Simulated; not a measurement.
Pu3+, configuration [Rn] 5f4.75 7p0.25 (fractional occupations, a model configuration).

Calculated with a radial shooting solver on a logarithmic mesh with Libxc functionals: scalar-relativistic Kohn-Sham, AM05, spin-polarised, spherical densities, finite nucleus; open shells are filled with parallel spins first (spin-orbit coupling, left out, can overturn this in heavy ions); Fermi nuclear charge, rms radius 5.8948 fm.

Energy parts (eV):
part                       energy
total                  -803658.52
kinetic                 952145.81
electron-nucleus      -2038708.45
Hartree                 295859.59
exchange-correlation    -12955.47

Orbitals (lengths in bohr, moments of r in powers of bohr):
\begin{tabular}{lrrr}
orbital & occ. & eigenvalue (eV) & <r^4> \\ \hline
1s up & 1 & -122120.0 & 1.750e-07 \\
1s down & 1 & -122120.0 & 1.750e-07 \\
2s up & 1 & -23049.88 & 0.00002371 \\
2s down & 1 & -23049.85 & 0.00002371 \\
2p up & 3 & -19029.53 & 0.00002201 \\
2p down & 3 & -19029.51 & 0.00002201 \\
3s up & 1 & -5881.743 & 0.0008352 \\
3s down & 1 & -5881.244 & 0.0008351 \\
3p up & 3 & -4771.031 & 0.001010 \\
3p down & 3 & -4770.513 & 0.001010 \\
3d up & 5 & -3834.574 & 0.0007818 \\
3d down & 5 & -3834.159 & 0.0007816 \\
4s up & 1 & -1537.670 & 0.01670 \\
4s down & 1 & -1537.307 & 0.01669 \\
4p up & 3 & -1174.854 & 0.02341 \\
4p down & 3 & -1174.524 & 0.02340 \\
4d up & 5 & -819.5464 & 0.02920 \\
4d down & 5 & -819.1841 & 0.02917 \\
4f up & 7 & -446.7892 & 0.03245 \\
4f down & 7 & -446.2669 & 0.03235 \\
5s up & 1 & -367.1752 & 0.2925 \\
5s down & 1 & -365.5061 & 0.2902 \\
5p up & 3 & -253.5397 & 0.4849 \\
5p down & 3 & -251.3934 & 0.4803 \\
5d up & 5 & -136.5833 & 0.9744 \\
5d down & 5 & -133.9488 & 0.9670 \\
5f up & 4.75 & -31.2403 & 7.193 \\
5f down & 0 & -28.5158 & 8.195 \\
6s up & 1 & -78.1006 & 6.587 \\
6s down & 1 & -75.3984 & 6.821 \\
6p up & 3 & -50.0123 & 14.85 \\
6p down & 3 & -47.9569 & 15.72 \\
7p up & 0.25 & -17.0896 & 399.2 \\
\end{tabular}

The highest occupied level is 7p up at -17.090 eV. The configuration is held as typed, so some empty levels lie below it. The electron density at the nucleus is 8.002e+06 e/bohr^3 (large components only). The spin density at the nucleus is -11.20 e/bohr^3 (1s -0.03, 2s -2.15, 3s -11.03, 4s 8.79, 5s -46.62, 6s 39.85). The density falls to 0.001 e/bohr^3 at r = 3.71 bohr. Summed over all electrons, <r^2> = 54.27 bohr^2, which gives a Langevin (diamagnetic) susceptibility term of -43 x 10^-6 cm^3/mol. Spin moment in Bohr magnetons: 5.

Run on one thread of a shared host, so times are rough (Arm Neoverse V2): 0.35 s of CPU time, 0.35 s wall, 15 iterations on 2297 mesh points.
